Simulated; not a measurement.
Reactions of CH₇GeNS, SMILES `SC[NH][GeH3]`.

Computed with an electronic-structure code on PBE0-D4/def2-TZVP structures; ΔE is electronic, products minus reactants. CCSD(T)/CBS is the MP2 limit (def2-TZVPP, def2-QZVPP) plus CCSD(T) − MP2 in def2-TZVPP, frozen cores. This one scheme is used for every species. DFT in def2-TZVPP. For Ge outer-core shells are correlated without core-valence functions, which leaves a few kJ/mol of doubt a bond. Scalar relativity is left out up to krypton. Each species was taken in one conformer, which may not be the lowest. Close contacts that the SMILES don't draw, and that count in the energies: S···Al 2.54 Å in `[AlH2][O]CS`.

```csv
reaction,B2PLYP (kcal/mol),CCSD/CBS(def2) (kcal/mol),CCSD(T)/CBS(def2) (kcal/mol)
`SC[NH][GeH3]` + `O[SiH2]S` → `O[SiH2][S][GeH3]` + `NCS`,-8.1,-8.7,-8.6
`SC[NH][GeH3]` + `[SiH3][SiH2]S` → `[SiH3][SiH2][S][GeH3]` + `NCS`,-9.0,-9.7,-9.8
`SC[NH][GeH3]` + `CCN[SiH2]Cl` → `CC[N]([GeH3])[SiH2]Cl` + `NCS`,1.9,0.4,0.2
`SC[NH][GeH3]` + `O=CO` → `O=C[O][GeH3]` + `NCS`,-5.9,-5.4,-5.1
`SC[NH][GeH3]` + `O[SiH2]S` → `SCO[SiH2]S` + `[NH2][GeH3]`,4.5,4.9,4.9
`SC[NH][GeH3]` + `[OH][AlH2]` → `[AlH2][O]CS` + `[NH2][GeH3]`,1.0,1.8,1.3
`SC[NH][GeH3]` + `[SiH3]C=S` → `[SiH3][C](=S)[GeH3]` + `NCS`,6.0,5.4,5.0
```

Largest T1 diagnostic: 0.016, for `O=CO`.

Wall times of runs on species here: CCSD(T)/def2-QZVPP single point (2 runs), 30 s to 8 min each. They ran on 2 threads of AMD EPYC (where recorded). Some shared hosts; development build.
